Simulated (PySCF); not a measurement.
Br$_{3}$Ti (SMILES [Br][Ti+]([Br])[Br]), charge +1, singlet, at a GFN2-xTB geometry (such geometries of metal compounds can be far from the true shape) (the multiplicity is a formal guess).

Input for PySCF:
```python
from pyscf import gto, scf, dft

mol = gto.M(
    atom='''
Ti   -0.40397034    0.36329094    0.72751382
Br   -1.51088939   -1.38348014   -0.38554641
Br    0.05601690    1.77450337   -1.09245136
Br    1.70879671   -0.61937754    1.02070337
''',
    basis='6-31g**',
    charge=1,
    verbose=4,
)

mf = dft.RKS(mol)
mf.xc = 'blyp'
mf.kernel()
```

What is the computed nuclear repulsion energy (PySCF with BLYP/6-31G**)?

1061.3802 Eh

Predict the HOMO-LUMO gap from BLYP/6-31G**.

1.73 eV

Estimate the HOMO energy that BLYP/6-31G** returns for this input.

-11.98 eV

Give the total energy at the level BLYP/6-31G**.

-8570.9382 Eh
